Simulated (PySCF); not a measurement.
# Predicted spectroscopic data

Computed data (PySCF): structure optimised with GFN2-xTB, shielding tensors at PBE0/pcSseg-1 (GIAO). Relativity neglected, single conformer, no solvent model, one averaged value for each set of equivalent atoms.

Scale: TMS for 1H (31.72 ppm), 13C (186.93 ppm) (reference shieldings calculated alike). Where no couplings were computed, multiplicities follow the n + 1 count of equivalent neighbours, and m marks all less simple cases (inequivalent or close neighbours, rings, F or P nearby). Shifts are as computed. Against solution values, carbons near 30 ppm lie about +3 ppm off and those near 130 ppm about +5 ppm. Of 1309 compounds with measured shifts, 239 miss one by over three times the rms of a fit or turn the order of signals round; such compounds aren't used in these exercises. OH and NH positions are gas-phase values without hydrogen bonding to other molecules.

Compound 1 (C$_{4}$H$_{11}$NOSi$_{3}$). 1H NMR (500 MHz, computed): δ 7.12 (m, 1H), 6.50 (m, 1H), 4.93 (s, 6H), 4.64 (s, 3H). 13C{1H} NMR (computed): δ 169.2, 138.3, 126.2, 84.9. Structure: `[SiH3]c1ccoc1N([SiH3])[SiH3]`.

Compound 2 (C$_{4}$H$_{11}$NOSi$_{3}$). 1H NMR (500 MHz, computed): δ 6.81 (d, 1H), 6.39 (m, 1H), 5.21 (m, 1H), 4.97 (s, 3H), 4.85 (s, 3H), 4.19 (d, 1H), -0.03 (br s, 1H). 13C{1H} NMR (computed): δ 176.7, 154.1, 142.5, 92.9. Structure: SMILES [SiH3]N[Si@@H]1C=CC(O[SiH3])=C1.

Of two timed runs behind this (PBE0/pcSseg-1 NMR shielding; inputs of 20 atoms), the shorter needed 99 s of wall time and the longer 2 min, on one thread of Arm Neoverse N1. The hosts were shared with other jobs, which can slow a run.
